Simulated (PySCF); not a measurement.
**Bonding in `C[Si](C)(N)F`**

Species: C₂H₈FNSi.
Atom-mapped SMILES: `[CH3:1][Si:2]([CH3:3])([NH2:4])[F:5]` (hydrogens: H6, H7, H8 on C1; H9, H10, H11 on C3; H12, H13 on N4)

Cartesian coordinates in Å at the GFN2-xTB level; atoms count from 1:
```
atom  x, y, z in Å
C1    -1.3388    0.9163   -0.6179
Si2   -0.0605   -0.0310    0.4227
C3     1.7147    0.2921   -0.1460
N4    -0.2947   -1.7251    0.6166
F5    -0.2410    0.5144    1.9406
H6    -1.3293    0.6004   -1.6568
H7    -2.3443    0.7596   -0.2365
H8    -1.1499    1.9855   -0.6012
H9     2.4259   -0.1899    0.5169
H10    1.8904   -0.0824   -1.1493
H11    1.9353    1.3551   -0.1500
H12   -0.1636   -2.3499   -0.1597
H13   -1.0485   -2.0447    1.2029
```

Bond orders from the PBE0/pcSseg-1 density (PySCF). Geometry: GFN2-xTB, one conformer, isolated molecule.

Where do the orders between heavy atoms depart from those drawn in the SMILES?

The largest departure is 0.085, at C1–Si2 (drawn single, 0.915).

Set the Mayer orders of the bonds beside their lengths.

```
  bond  drawn as  length (Å)  Mayer order
C1–Si2    single       1.901        0.915
Si2–C3    single       1.892        0.938
Si2–N4    single       1.721        1.057
Si2–F5    single       1.623        0.928
 C1–H6    single       1.086        0.955
 C1–H7    single       1.087        0.959
 C1–H8    single       1.086        0.957
 C3–H9    single       1.085        0.959
C3–H10    single       1.085        0.953
C3–H11    single       1.086        0.959
N4–H12    single       1.005        0.948
N4–H13    single       1.007        0.946
```

Bonds between the same two heavy elements. C–Si: lowest C1–Si2 (0.915, 1.901 Å), highest Si2–C3 (0.938, 1.892 Å).

Sum the orders of all bonds at each heavy atom with more than one neighbour and set the sums beside the valence in the SMILES.

C1 3.786 (drawn 4), Si2 3.838 (drawn 4), C3 3.809 (drawn 4), N4 2.951 (drawn 3). Orders between atoms that aren't bonded are not in these sums.

The Mayer order sums products of elements of PS (density times overlap matrix) between the two atoms' basis functions, so it depends on the basis set.

The PBE0/pcSseg-1 NMR shielding run behind this (13 atoms in its input) took 53 s (wall time) on one thread of AMD EPYC, with a peak memory of 0.62 GiB. The host was shared with other jobs, which can slow a run.
